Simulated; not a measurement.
Reactions of `C[N](C)[Ge][N](C)C`.

Isolated molecules relaxed with PBE0-D4/def2-TZVP; ΔE leaves out vibrations. CCSD(T)/CBS is the MP2 limit (def2-TZVPP, def2-QZVPP) plus CCSD(T) − MP2 in def2-TZVPP, frozen cores. This one scheme is used for every species, atoms too. DFT in def2-TZVPP. Open shells (•) are unrestricted, without spin–orbit coupling. Spin–orbit coupling would lower the free atoms: a little for C; clearly for Ge. Bonds to Ge are less sure, by a few kJ/mol each and by 10 to 20 or more in all where they break to atoms, as the def2 sets lack core-valence functions. Scalar relativity is left out up to krypton. Each species was taken in one conformer, which may not be the lowest.

```tsv
reaction	LDA (SPW92) (kcal/mol)	HF/CBS(def2) (kcal/mol)	B97M-V (kcal/mol)	MP2/CBS(def2) (kcal/mol)	CCSD(T)/CBS(def2) (kcal/mol)
`C[N](C)[Ge][N](C)C` + H–F → `C[N](C)[Ge][F]` + dimethylamine	-16.9	-27.6	-22.4	-15.3	-17.1
`C[N](C)[Ge][N](C)C` → `C[N](C)[GeH]` + `C=NC`	47.6	27.0	35.2	42.6	38.0
`C[N](C)[Ge][N](C)C` + H₂ → `C[N](C)[GeH]` + dimethylamine	8.1	-3.3	3.9	10.5	7.2
`C[N](C)[Ge][N](C)C` → 4 C• + Ge• + 12 H• + 2 N•	1942.1	1205.3	1691.5	1708.5	1691.6
`C[N](C)[Ge][N](C)C` + HCl → `C[N](C)[Ge][Cl]` + dimethylamine	-19.4	-27.3	-22.9	-20.1	-20.4
`C[N](C)[Ge][N](C)C` + H₂O → `C[N](C)[Ge][OH]` + dimethylamine	-6.5	-14.1	-9.8	-5.2	-6.4
```

Largest T1 diagnostic: 0.016, for `C[N](C)[GeH]`.

Wall-clock times of runs on species here (2 to 12 atoms): CCSD(T)/def2-QZVPP single point (4 runs), 0.15 to 1.4 s each on 2 threads; PBE0-D4/def2-TZVP vibrational analysis (10 runs), 0.15 s to 8.3 min each on 2 to 4 threads. They ran on various AMD EPYC, Arm Neoverse and Intel Xeon processors (where recorded). Some hosts were shared, so the times are rough. The program was a development build.
